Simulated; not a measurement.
CH6BNS can be A, `CNBS`, or B, `BNCS`.

Gas-phase electronic energies from the program, PBE0-D4/def2-TZVP geometries. CCSD(T)/CBS adds triple-zeta CCSD(T) − MP2 to the extrapolated MP2 energy (def2 sets, frozen cores). Functionals use def2-TZVPP. One conformer a species, not always the lowest.

A:

Z-matrix (Å, degrees):
```
C
N 1 1.444
H 1 1.095 2 111.6
H 1 1.094 2 111.6 3 121.2
H 1 1.090 2 109.1 3 -119.4
B 2 1.389 1 125.8 3 119.3
H 2 1.009 1 114.1 3 -60.7
S 6 1.820 2 119.9 1 -180.0
H 6 1.195 2 119.9 1 0.0
H 8 1.339 6 96.2 2 -180.0
```

B:

Z-matrix (Å, degrees):
```
C
N 1 1.434
S 1 1.820 2 115.2
H 1 1.090 2 108.4 3 -117.6
H 1 1.091 2 111.6 3 123.5
B 2 1.387 1 126.2 3 112.2
H 2 1.009 1 114.0 3 -65.4
H 3 1.342 1 96.8 2 80.7
H 6 1.198 2 118.6 1 1.0
H 6 1.195 2 118.8 1 -179.5
```

Task: Which is lower in electronic energy at CCSD(T)/CBS, and by how much? (An estimate is asked.)

Result: The calculation gave: A, by 110.9 kJ/mol.

Task: Give E(B) − E(A) in kJ/mol with BLYP-D4, r2SCAN-D4, ωB97M-V, B2PLYP, CCSD(T)/def2-TZVPP, CCSD/def2-TZVPP, PBE-D4. (Estimate.)

Result: The calculation gave: BLYP-D4 106.5, r2SCAN-D4 116.4, ωB97M-V 110.3, B2PLYP 111.8, CCSD(T)/def2-TZVPP 111.4, CCSD/def2-TZVPP 111.9, PBE-D4 111.7. None reverses the order clearly.

Task: Does the order hold for the free energy at 298.15 K (harmonic terms from PBE0-D4)? (An estimate is asked.)

Result: Computed: Yes: G(B) − G(A) = +106.5 kJ/mol, for one conformer each.

Largest T1 diagnostic: 0.013.

Leaving LDA and LC-ωPBE aside and taking each functional with its dispersion term where it has one, the values, not all of them listed here, spread over 12.3 kJ/mol, from BLYP-D4 to B97M-V. From BLYP to BHLYP (50 % exact exchange), in def2-TZVPP and without D4, E(B) − E(A) moves by +4.4 kJ/mol.

Wall-clock times of runs on species here (10 atoms): BLYP-D4/def2-TZVPP single point (2 runs), 2.8 to 3.4 s each; PBE-D4/def2-TZVPP single point (2 runs), 3.3 to 4 s each; r2SCAN-D4/def2-TZVPP single point (2 runs), 5.5 to 6 s each; B97M-V/def2-TZVPP single point (2 runs), 12 to 13 s each; PBE0-D4/def2-TZVP relaxation (2 runs), 25 to 46 s each; PBE0-D4/def2-TZVP vibrational analysis (2 runs), 2.4 to 2.9 min each. They ran on 2 threads of Arm Neoverse V1 or Intel Xeon Platinum 8375C. The hosts were shared with other jobs. The program was a development build.
